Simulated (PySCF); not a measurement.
Excitations are Tamm–Dancoff values on a coarser integration grid. The basis has no diffuse functions, so Rydberg states are missing or too high.

# CH2NO (charge 1, multiplicity 1)

The numbers are results of M06-2X/def2-TZVP (PySCF), not measurements. In this run the bonds changed from the drawn structure N=C[O+].

The HOMO is -18.70 eV. The LUMO comes out as -7.27 eV and the HOMO–LUMO gap comes out as 11.42 eV. The S1 excitation (TDA) comes out as 6.24 eV. The S1 oscillator strength comes out as 0.000. The T1 excitation (TDA) is 6.00 eV, the S1–T1 gap (TDA) is 0.24 eV and the vertical ionisation energy (Delta-SCF) is 20.37 eV. The total energy comes out as -168.9701 Ha and the cost is roughly 5 core-minutes.

Bonded distances (Å): N1–C2 1.268, N1–H4 1.021, N1–H5 1.021, C2–O3 1.119. Bond angles (°): C2–N1–H4 120.2, C2–N1–H5 120.2, H4–N1–H5 119.7, N1–C2–O3 180.0.
Charge +1, spin multiplicity 1.
